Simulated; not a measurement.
CuC₂NO⁻, that is Cu(CO)(CN) with one electron more. The state is a doublet with charge -1. Geometry PBE0-D4/def2-SVPD; atoms count from 1.

```xyz
5

Cu    0.001    0.006   -0.015
C     0.102    0.648   -1.733
O     0.166    1.062   -2.839
C    -0.102   -0.653    1.747
N    -0.167   -1.063    2.840
```

The highest occupied level of the relaxed charge -1 doublet lies above zero (up to 0.68 eV). By energy differences its removal costs 1.17 eV (each at its own geometry, to the charge 0 singlet, at PBE0-D4/def2-TZVPD); the vertical value is larger still, so the positive level points to self-interaction error. No other spin state of charge -1 was run.

(1) Estimate the Mulliken populations from the PBE0/def2-TZVPD orbitals of the program.

(2) Where does the spin sit?

(3) And the Mayer bond orders between bonded heavy atoms (over 0.3)?

Results:

(1) 
```csv
atom,charge (e),spin (α − β),d electrons
Cu1,-1.12,0.24,9.84
C2,0.44,0.48,–
O3,-0.37,0.20,–
C4,0.61,0.04,–
N5,-0.56,0.04,–
```
Mulliken values and Mayer orders depend strongly on the basis. With diffuse functions, as here, like atoms can get unlike values, and bond orders can come out too low or too high.

(2) Summed by element: Cu 0.24, C 0.52, O 0.20, N 0.04, of 1 unpaired in all. Largest on single atoms: C2 0.48, Cu1 0.24, O3 0.20.

(3) Cu1–C2 0.93 (1.84 Å); C2–O3 1.94 (1.18 Å); C4–N5 1.94 (1.17 Å). Values over 0.3 also appear between atoms too far apart for a bond (Cu1–N5 0.46 at 3.05 Å); they arise where an orbital or an unpaired electron spreads over both atoms.
